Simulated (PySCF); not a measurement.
H₂AlO₂ (SMILES [OH][Al][OH]), doublet, at a GFN2-xTB geometry (such geometries of metal compounds can be far from the true shape) (the spin is typed, not shown lowest); HF/6-31+G*, C-PCM(water) run with PySCF.

Here is a job for PySCF.
```python
from pyscf import gto, scf, solvent

mol = gto.Mole()
mol.atom = '''
    Al    0.02548477   -0.26116017   -0.02253997
    O     1.18195160    0.36364511   -1.03551232
    H     1.82709046    0.77130473   -1.60055557
    O    -1.21245260   -0.05108024    1.06248888
    H    -1.91438456    0.12325855    1.67776272
'''
mol.basis = '6-31+g*'
mol.spin = 1
mol.verbose = 4
mol.build()

mf = scf.UHF(mol)
mf = mf.PCM()
mf.with_solvent.method = 'C-PCM'
mf.with_solvent.eps = 78.3553
mf.kernel()
mf.analyze()
```

What does PySCF print? Leave out banner, timings and long lists.


```
PySCF version 2.14.0

[INPUT] verbose = 4
[INPUT] num. atoms = 5
[INPUT] num. electrons = 31
[INPUT] charge = 0
[INPUT] spin (= nelec alpha-beta = 2S) = 1
[INPUT] symmetry False subgroup None
[INPUT] Mole.unit = angstrom
[INPUT] Symbol           X                Y                Z      unit          X                Y                Z       unit  Magmom
[...]
nuclear repulsion = 93.2266967791082
number of shells = 30
number of NR pGTOs = 125
number of NR cGTOs = 62
basis = 6-31+g*
ecp = {}

******** <class 'pyscf.solvent._attach_solvent.PCMUHF'> ********
method = PCMUHF
initial guess = minao
damping factor = 0
level_shift factor = 0
DIIS = <class 'pyscf.scf.diis.CDIIS'>
diis_start_cycle = 1
diis_space = 8
diis_damp = 0
SCF conv_tol = 1e-09
SCF conv_tol_grad = None
SCF max_cycles = 50
direct_scf = True
direct_scf_tol = 1e-13
number electrons alpha = 16  beta = 15
******** <class 'pyscf.solvent.pcm.PCM'> (In testing) ********

WARN: PCM is an experimental feature. It is still in testing.
Features and APIs may be changed in the future.

lebedev_order = 29 (302 grids per sphere)
eps = 78.3553
frozen = False
Set gradient conv threshold to 3.16228e-05
PCM E_diel = -0.000511768312621418
Solvent Energy = -0.000511768312621418
init E= -392.84789636551

PCM E_diel = -0.0135036073852846
Solvent Energy = -0.0135036073852846
cycle= 1 E= -392.747100147697  delta_E= 0.101  |g|= 0.481  |ddm|= 1.64
PCM E_diel = -0.00968478853808537
Solvent Energy = -0.00968478853808537
cycle= 2 E= -392.810731026776  delta_E= -0.0636  |g|= 0.325  |ddm|= 0.853
PCM E_diel = -0.0110108529083683
Solvent Energy = -0.0110108529083683
cycle= 3 E= -392.852277998893  delta_E= -0.0415  |g|= 0.0383  |ddm|= 0.23
PCM E_diel = -0.0115140404325888
Solvent Energy = -0.0115140404325888
cycle= 4 E= -392.856109623442  delta_E= -0.00383  |g|= 0.0165  |ddm|= 0.226
PCM E_diel = -0.0121424915424155
Solvent Energy = -0.0121424915424155
cycle= 5 E= -392.85734361922  delta_E= -0.00123  |g|= 0.00624  |ddm|= 0.164
PCM E_diel = -0.0124596172810185
Solvent Energy = -0.0124596172810185
cycle= 6 E= -392.857514321276  delta_E= -0.000171  |g|= 0.00155  |ddm|= 0.0775
PCM E_diel = -0.0125106236491101
Solvent Energy = -0.0125106236491101
cycle= 7 E= -392.857521405696  delta_E= -7.08e-06  |g|= 0.00042  |ddm|= 0.0159
PCM E_diel = -0.0125180384883141
Solvent Energy = -0.0125180384883141
cycle= 8 E= -392.857521835077  delta_E= -4.29e-07  |g|= 0.000167  |ddm|= 0.00327
PCM E_diel = -0.0125198659706992
Solvent Energy = -0.0125198659706992
cycle= 9 E= -392.857521903911  delta_E= -6.88e-08  |g|= 7.18e-05  |ddm|= 0.00113
PCM E_diel = -0.0125218197144781
Solvent Energy = -0.0125218197144781
cycle= 10 E= -392.857521917728  delta_E= -1.38e-08  |g|= 2.33e-05  |ddm|= 0.000414
PCM E_diel = -0.0125220694441974
Solvent Energy = -0.0125220694441974
cycle= 11 E= -392.857521919079  delta_E= -1.35e-09  |g|= 7.19e-06  |ddm|= 0.00012
PCM E_diel = -0.0125220545827816
Solvent Energy = -0.0125220545827816
cycle= 12 E= -392.857521919203  delta_E= -1.24e-10  |g|= 2.33e-06  |ddm|= 5.19e-05
PCM E_diel = -0.0125220140401303
Solvent Energy = -0.0125220140401303
Extra cycle  E= -392.857521919209  delta_E= -5.57e-12  |g|= 1.28e-06  |ddm|= 8.12e-06
converged SCF energy = -392.857521919209  <S^2> = 0.75261847  2S+1 = 2.0026168
**** SCF Summaries ****
Total Energy =                        -392.857521919208580
Nuclear Repulsion Energy =              93.226696779108210
One-electron Energy =                 -731.372934989625946
Two-electron Energy =                  245.301238305349358
Two-electron Coulomb Energy =          280.770051102464834
DFT Exchange-Correlation Energy =      -35.468812797115476
**** MO energy ****
                             alpha | beta                alpha | beta
[...]
To work with the spin densities directly, `use mulliken_meta_spin()` only printing them here.

 ** Mulliken spin pop alpha/beta on meta-lowdin orthogonal AOs **
 ** Mulliken Spin Density (per AO)  **
spin_pop of  0 Al 1s        0.00001
spin_pop of  0 Al 2s        0.00050
spin_pop of  0 Al 3s        0.59912
spin_pop of  0 Al 4s        0.01356
spin_pop of  0 Al 5s        0.00493
spin_pop of  0 Al 2px       0.00000
spin_pop of  0 Al 2py       0.00000
spin_pop of  0 Al 2pz       0.00000
spin_pop of  0 Al 3px       0.00688
spin_pop of  0 Al 3py       0.25416
spin_pop of  0 Al 3pz       0.01013
spin_pop of  0 Al 4px       0.00003
spin_pop of  0 Al 4py       0.00038
spin_pop of  0 Al 4pz       0.00006
spin_pop of  0 Al 5px       0.00002
spin_pop of  0 Al 5py       0.00023
spin_pop of  0 Al 5pz       0.00004
spin_pop of  0 Al 3dxy      0.00042
spin_pop of  0 Al 3dyz      0.00025
spin_pop of  0 Al 3dz^2     0.00118
spin_pop of  0 Al 3dxz      0.00382
spin_pop of  0 Al 3dx2-y2    0.00373
spin_pop of  1 O 1s        0.00000
spin_pop of  1 O 2s        0.02670
spin_pop of  1 O 3s        0.00323
spin_pop of  1 O 4s        0.00190
spin_pop of  1 O 2px      -0.00337
spin_pop of  1 O 2py       0.00787
spin_pop of  1 O 2pz      -0.00507
spin_pop of  1 O 3px       0.00022
spin_pop of  1 O 3py       0.00415
spin_pop of  1 O 3pz       0.00018
spin_pop of  1 O 4px       0.00106
spin_pop of  1 O 4py       0.00009
spin_pop of  1 O 4pz       0.00080
spin_pop of  1 O 3dxy      0.00003
spin_pop of  1 O 3dyz      0.00003
spin_pop of  1 O 3dz^2     0.00001
spin_pop of  1 O 3dxz      0.00004
spin_pop of  1 O 3dx2-y2    0.00000
spin_pop of  2 H 1s        0.01241
spin_pop of  2 H 2s       -0.00002
spin_pop of  3 O 1s        0.00000
spin_pop of  3 O 2s        0.02670
spin_pop of  3 O 3s        0.00323
spin_pop of  3 O 4s        0.00190
spin_pop of  3 O 2px      -0.00121
spin_pop of  3 O 2py       0.00403
spin_pop of  3 O 2pz      -0.00340
spin_pop of  3 O 3px       0.00005
spin_pop of  3 O 3py       0.00444
spin_pop of  3 O 3pz       0.00005
spin_pop of  3 O 4px       0.00117
spin_pop of  3 O 4py      -0.00010
spin_pop of  3 O 4pz       0.00088
spin_pop of  3 O 3dxy      0.00002
spin_pop of  3 O 3dyz      0.00002
spin_pop of  3 O 3dz^2     0.00001
spin_pop of  3 O 3dxz      0.00006
spin_pop of  3 O 3dx2-y2    0.00000
spin_pop of  4 H 1s        0.01241
spin_pop of  4 H 2s       -0.00002
 ** Mulliken Spin Density (per atom)  **
spin density of  0 Al =      0.89946
spin density of  1 O =      0.03787
spin density of  2 H =      0.01240
spin density of  3 O =      0.03788
spin density of  4 H =      0.01239
 ** Mulliken pop alpha/beta on meta-lowdin orthogonal AOs **
 ** Mulliken pop       alpha | beta **
In total            16.00000 | 15.00000
 ** Mulliken atomic charges   ( Nelec_alpha | Nelec_beta ) **
charge of  0Al =      1.00688  (     6.44629      5.54683 )
charge of  1O =     -0.88203  (     4.45995      4.42208 )
charge of  2H =      0.37859  (     0.31690      0.30451 )
charge of  3O =     -0.88204  (     4.45996      4.42208 )
charge of  4H =      0.37860  (     0.31690      0.30450 )
Dipole moment(X, Y, Z, Debye): -0.21390,  2.19231,  0.18916
```
